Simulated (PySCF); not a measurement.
Compounds:
1. SMILES C[Si]1(C)[SiH2][SiH2][SiH2]1, C₂H₁₂Si₄
2. `C1C2(N([SiH2]F)C[SiH2]2)C1`, C₄H₁₀FNSi₂
3. SMILES [SiH2]1[Si@@H](C)[Si@H]([SiH3])C1, C₂H₁₂Si₄
4. SMILES C(=C(P1(=O)C=CCC=C1)F)(F)F, C₇H₆F₃OP
5. SMILES C1=C(CCO)C1, C₅H₈O
6. `COC1(C)C=C1`, C₅H₈O

- structure optimised with GFN2-xTB
- shieldings: GIAO PBE0/pcSseg-1
- code: PySCF 2.14.0 with density-fitted response routines
- equivalent nuclei averaged, isolated molecule, one computed conformer, non-relativistic

δ = σ(ref) − σ, references computed at the same level: TMS for ¹H (31.72 ppm) and ¹³C (186.93 ppm). Shifts are as computed. Against solution values, carbons near 30 ppm lie about +3 ppm off and those near 130 ppm about +5 ppm. Of 1211 compounds with measured shifts, 218 miss one by over three times the rms of a fit or turn the order of signals round; such compounds aren't used in these exercises. OH and NH positions are gas-phase values without hydrogen bonding to other molecules.

Q: Which show a ¹³C signal between 160 and 185 ppm?

A: 4 (172.8: fully substituted alkene carbon).

Q: Which show a ¹³C signal between 100 and 160 ppm?

A: 4 (153.9, 135.8, 132.5: alkene CH, fully substituted alkene carbon); 5 (127.8, 113.9: fully substituted alkene carbon, alkene CH); 6 (146.7: alkene CH).

Q: Which give exactly 4 ¹³C signals?

A: 6 (δ 146.7, 61.9, 54.7, 27.9).

Run times: 6 timed runs behind this (PBE0/pcSseg-1 NMR shielding; inputs of 14 to 18 atoms) took 12 to 66 s of wall time each (median 42 s), on one thread of Arm Neoverse N1 or Arm Neoverse V1 (where recorded). Some hosts were shared with other jobs, which can slow a run.
